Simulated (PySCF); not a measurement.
A homologous series of growing length: n-germane fluoro/fluoro. Gas-phase values, no solvent. One relaxed conformer stands for each flexible species; it need not be the lowest. Strings in code marks are SMILES.

Computed with PBE-D3(BJ)/def2-TZVP // PBE-D3(BJ)/def2-SVP run with PySCF 2.14.0. All candidates: neutral, multiplicity 1. Delta-SCF ions had no search for a lower state. 

| Property | Value |
|---|---|
| HOMO–LUMO gap | 4.87 eV |
| LUMO | -2.25 eV |
| vertical ionisation energy (Delta-SCF) | 9.68 eV |

Task: Identify which member has these values.
A) `[F][GeH2][GeH2][GeH2][F]` (F–Ge–Ge–Ge torsion 178°, Ge–Ge–Ge–F torsion 178°)
B) `[F][GeH2][GeH2][GeH2][GeH2][GeH2][GeH2][GeH2][GeH2][GeH2][F]`
C) `[F][GeH2][GeH2][GeH2][GeH2][GeH2][GeH2][GeH2][F]`
D) `[F][GeH2][GeH2][GeH2][GeH2][GeH2][F]`

Result: A, `[F][GeH2][GeH2][GeH2][F]` (F–Ge–Ge–Ge torsion 178°, Ge–Ge–Ge–F torsion 178°). The others give `[F][GeH2][GeH2][GeH2][GeH2][GeH2][GeH2][GeH2][GeH2][GeH2][F]`: 3.84 eV, -2.43 eV, 7.85 eV; `[F][GeH2][GeH2][GeH2][GeH2][GeH2][GeH2][GeH2][F]`: 4.05 eV, -2.38 eV, 8.21 eV; `[F][GeH2][GeH2][GeH2][GeH2][GeH2][F]`: 4.38 eV, -2.31 eV, 8.76 eV
